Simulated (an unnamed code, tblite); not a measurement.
Forces on [Al(NMe2)H3]- (C2H9AlN⁻) at its PBE-D4/def2-SVPD geometry. The state is a singlet with charge -1.

The xTB rows come from tblite.

GFN1-xTB (tblite), largest force 1.45 eV/Å:

```xyz
13
positions Å, forces eV/Å
Al   -0.139   -1.249    1.250    0.012   -0.586    0.636
N    -0.209    0.029   -0.161   -0.318   -0.679    0.532
C     0.498   -0.180   -1.390    0.717    0.285   -1.231
C    -0.424    1.420    0.109    0.049    1.443   -0.144
H    -0.042    0.263   -2.273    0.209   -0.232    0.360
H     0.623   -1.265   -1.588   -0.083    0.366    0.123
H     1.530    0.282   -1.410   -0.495   -0.243    0.038
H    -0.998    1.551    1.049    0.192   -0.115   -0.323
H     0.530    2.018    0.218   -0.455   -0.312   -0.028
H    -1.001    1.930   -0.712    0.202   -0.219    0.372
H    -0.283   -2.736    0.546   -0.011    0.411    0.194
H    -1.380   -0.888    2.277    0.307   -0.123   -0.312
H     1.295   -1.175    2.084   -0.327    0.005   -0.215
```

GFN2-xTB (tblite), largest force 0.64 eV/Å:

```
Al -0.107 0.010 -0.075
N 0.401 -0.147 0.408
C 0.278 0.033 -0.495
C -0.029 0.567 0.007
H 0.124 -0.167 0.359
H -0.136 0.545 0.297
H -0.537 -0.199 0.079
H 0.334 -0.273 -0.468
H -0.441 -0.365 -0.079
H 0.175 -0.257 0.276
H -0.008 0.269 0.084
H 0.179 -0.046 -0.214
H -0.232 0.029 -0.180
```

PBE0-D4/def2-TZVPD (unnamed code), largest force 0.49 eV/Å:

```
Al -0.010 0.256 -0.279
N 0.090 -0.044 0.104
C 0.101 0.056 -0.128
C 0.039 0.167 -0.025
H 0.213 -0.195 0.374
H -0.068 0.467 0.103
H -0.443 -0.201 0.027
H 0.246 -0.079 -0.407
H -0.403 -0.272 -0.041
H 0.229 -0.226 0.346
H 0.008 0.102 0.049
H 0.085 -0.026 -0.072
H -0.086 -0.006 -0.050
```

Wall-clock, with 13 atoms in the input: PBE0-D4/def2-TZVPD single point in the unnamed code, 3.8 s on 4 threads on Arm Neoverse V2. The hosts were shared with other jobs. The unnamed code was a development build.
